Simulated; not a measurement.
The numbers below are computed, except where a source is named.
Problem. The mean radii <r> (bohr) of the occupied orbitals of an atom or ion are listed with their occupations. Code: a radial shooting solver on a logarithmic mesh with Libxc functionals. Model: Dirac Kohn-Sham, exchange-only PBE, spin-unpolarised, spherical densities, finite nucleus; Fermi nuclear charge, rms radius of each element as measured or else 0.836 A^(1/3) + 0.57 fm.

orbital  occ.      <r>
1s1/2       2  0.01201
2s1/2       2  0.04948
2p1/2       2  0.03950
2p3/2       4  0.05089
3s1/2       2   0.1294
3p1/2       2   0.1208
3p3/2       4   0.1411
3d3/2       4   0.1210
3d5/2       6   0.1269
4s1/2       2   0.2783
4p1/2       2   0.2750
4p3/2       4   0.3132
4d3/2       4   0.3063
4d5/2       6   0.3171
4f5/2       6   0.2983
4f7/2       8   0.3034
5s1/2       2   0.5499
5p1/2       2   0.5616
5p3/2       4   0.6264
5d3/2       4   0.6572
5d5/2       3   0.6748

Name the element and its charge. Open shells, if any, fill j = l - 1/2 first.

Solution. Z = 100, fermium, charge +25: Fm25+ in [Xe] 4f14 5d7. The 1s radius gives Z: for a bare nucleus <r> = (2 gamma + 1)/(2Z) with gamma = sqrt(1 - (Z/c)^2), 0.01184 bohr for Z = 100, and screening makes it slightly larger (0.01201 here). The occupations add up to 75, and the charge is Z minus that.

The run behind this took 0.16 s (wall time) on one thread (processor not recorded).
